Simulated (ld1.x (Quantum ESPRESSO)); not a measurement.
**PBE PAW dataset for Cr (Z = 24), fully relativistic all-electron reference.**

* Element: Cr
* Generator: ld1.x (Quantum ESPRESSO) 7.5
* Type: PAW
* Functional: PBE
* Relativity: fully relativistic
* Frozen core: [Ar]
* Valence charge: 6
* Reference configuration: 3d5 4s1 4p0
* Partial waves: 4s (bound): rcut 1.50, rcutus 2.05 bohr; 4s channel at 0.05 Ry: rcut 1.50, rcutus 2.05 bohr; 4p (bound, empty): rc 1.35 bohr; 4p channel at 1.7 Ry: rc 1.35 bohr; 3d (bound): rcut 1.10, rcutus 1.15 bohr; 3d channel at 2.15 Ry: rcut 1.10, rcutus 1.15 bohr
* Local potential: all-electron potential smoothed inside 1.35 bohr (lloc = -1)
* Core correction: Bessel-smoothed model core inside 0.80 bohr
* Augmentation charge: BG, radius 1.00 bohr

Open shells are filled in proportion to 2j + 1 (rel_dist='average').

All-electron outer shells of the reference configuration (PBE, scalar-relativistic, ld1.x):

| shell | level (eV) | outermost node (bohr) | outermost maximum (bohr) |
| --- | --- | --- | --- |
| 3s | -73.99 | 0.36 | 0.78 |
| 3p | -45.44 | 0.33 | 0.80 |
| 4s | -4.01 | 1.12 | 2.74 |
| 3d | -2.91 | – | 0.84 |
| 4p | -0.99 | 1.25 | 3.94 |

**Question.** Does this generation succeed?

**Answer.** No. ld1.x (Quantum ESPRESSO) 7.5 stopped with "invmat: error in DGETRF": a PAW channel has rcut = rcutus, so it is not pseudised and its block of the matrix B = ⟨φ|χ⟩ is zero.

The calculation behind this lasted 0.09 s of wall time on one thread (processor not recorded).
